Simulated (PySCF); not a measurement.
A PySCF script (with the pyscf-properties extension) for the NMR shieldings of SMILES CCS/C(C)=C\B(F)F, C5H9BF2S, on a GFN2-xTB geometry:

```python
import basis_set_exchange as bse
import numpy as np
from pyscf import gto, dft
from pyscf.prop import nmr

atoms = """
C     2.105277   -0.474972   -0.214730
C     1.505795   -0.386689    1.174067
S     0.284543    0.965211    1.321658
C    -0.933714    0.779303    0.076354
C    -1.492609    2.122831   -0.281152
C    -1.347740   -0.343048   -0.547276
B    -1.128339   -1.837386   -0.320158
F    -1.535787   -2.707150   -1.238446
F    -0.644763   -2.434543    0.762453
H     2.894112   -1.224064   -0.223580
H     2.529439    0.483067   -0.508649
H     1.351229   -0.762263   -0.945400
H     2.261651   -0.098821    1.905947
H     1.050135   -1.319704    1.489116
H    -1.633663    2.718565    0.618325
H    -0.784742    2.654330   -0.917412
H    -2.437862    2.029930   -0.808603
H    -2.051724   -0.158282   -1.354171
"""
names = dict.fromkeys(["C", "S", "B", "F", "H"], "pcSseg-1")
basis = {el: gto.basis.parse(bse.get_basis(n, elements=[el], fmt="nwchem")) for el, n in names.items()}
mol = gto.M(atom=atoms, basis=basis, charge=0, verbose=0)
mf = dft.RKS(mol, xc="PBE0")
mf.grids.level = 2
mf.grids.alignment = dft.numint.BLKSIZE   # the property module wants whole blocks of grid points
mf.conv_tol = 1e-9
mf.kernel()

calc = nmr.RKS(mf)   # GIAO
C = mf.mo_coeff
Co = C[:, mf.mo_occ > 0]
resp = mf.gen_response(singlet=True, hermi=2)
def vind(x):   # induced exchange potential for any number of trial vectors
    d = np.einsum("pi,xij,qj->xpq", C, 2 * x.reshape(-1, C.shape[1], Co.shape[1]), Co, optimize=True)
    return np.einsum("xpq,pi,qj->xij", resp(d - d.transpose(0, 2, 1)), C, Co, optimize=True).ravel()
mo1, _ = nmr.rhf.solve_mo1(calc, with_cphf=vind)
sigma = calc.kernel(mo1)
for i, s in enumerate(sigma):   # ppm
    w = np.linalg.eigvalsh((s + s.T) / 2)
    print("%2d %-2s iso %8.1f  s11 %8.1f  s22 %8.1f  s33 %8.1f" % (i, mol.atom_pure_symbol(i), w.mean(), *w))
```

Task: Give the expected output.

Result: 
```
 0 C  iso    176.1  s11    152.5  s22    180.5  s33    195.2
 1 C  iso    153.0  s11    132.9  s22    151.6  s33    174.3
 2 S  iso    378.1  s11    220.1  s22    380.3  s33    533.9
 3 C  iso      7.6  s11   -116.8  s22     -3.8  s33    143.3
 4 C  iso    153.6  s11    128.5  s22    144.5  s33    187.9
 5 C  iso     73.5  s11    -20.0  s22     87.5  s33    153.1
 6 B  iso     78.0  s11     61.4  s22     82.3  s33     90.2
 7 F  iso    251.2  s11     96.9  s22    300.1  s33    356.5
 8 F  iso    254.4  s11    115.6  s22    279.2  s33    368.3
 9 H  iso     30.6  s11     25.9  s22     27.4  s33     38.4
10 H  iso     30.9  s11     26.4  s22     28.9  s33     37.4
11 H  iso     29.8  s11     24.3  s22     31.2  s33     34.0
12 H  iso     29.3  s11     23.9  s22     27.4  s33     36.7
13 H  iso     27.6  s11     23.6  s22     26.0  s33     33.2
14 H  iso     29.6  s11     25.0  s22     29.2  s33     34.5
15 H  iso     29.2  s11     25.6  s22     27.7  s33     34.4
16 H  iso     29.7  s11     25.3  s22     28.3  s33     35.5
17 H  iso     25.9  s11     23.2  s22     24.5  s33     30.1
```

These numbers come from an equivalent density-fitted implementation of the same equations, which agrees with the script to about 0.01 ppm for H and up to a few tenths of a ppm for heavy atoms, so last digits may differ.

Size and cost of the density-fitted run: 205 basis functions, 68 s wall time on 1 thread of an Arm Neoverse N1, shared host; peak memory 0.92 GiB.
